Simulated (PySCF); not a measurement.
# Finite-field polarisability of Cl⁺ (chlorine, charge +1)

[Ne] 3s2 3p4, high-spin 3P determinant. Calculation: PySCF 2.14, in x2c-TZVPPall with one added diffuse shell each of s, p, d type (6s6p4d1f, 51 functions); the spin-free X2C one-electron Hamiltonian (Gaussian nucleus). Frozen: [Ne]. Energy changes in a uniform field (μhartree):

```
axis  F (au)        HF       MP2      CCSD   CCSD(T)
   x  0.0049  -101.202   -99.971   -99.333   -99.311
   x  0.0098  -404.853  -399.933  -397.384  -397.297
   y  0.0048  -101.939  -101.797  -101.447  -101.562
   y  0.0096  -407.868  -407.308  -405.909  -406.371
```

By symmetry the remaining axis equals x.

Problem. Derive α along x at CCSD(T) from the two fields.

Solution. With ΔE = −αF²/2 − γF⁴/24, α = −(16 ΔE(F) − ΔE(2F))/(6F²) = 8.272 bohr³.

Problem. And the mean polarisability at each level?

Solution. The components xx, yy, zz at CCSD(T) are 8.272, 8.815, 8.272, the third axis being equal by symmetry to one of the two computed. Means: HF 8.569, MP2 8.497, CCSD 8.451, CCSD(T) 8.453 bohr³.
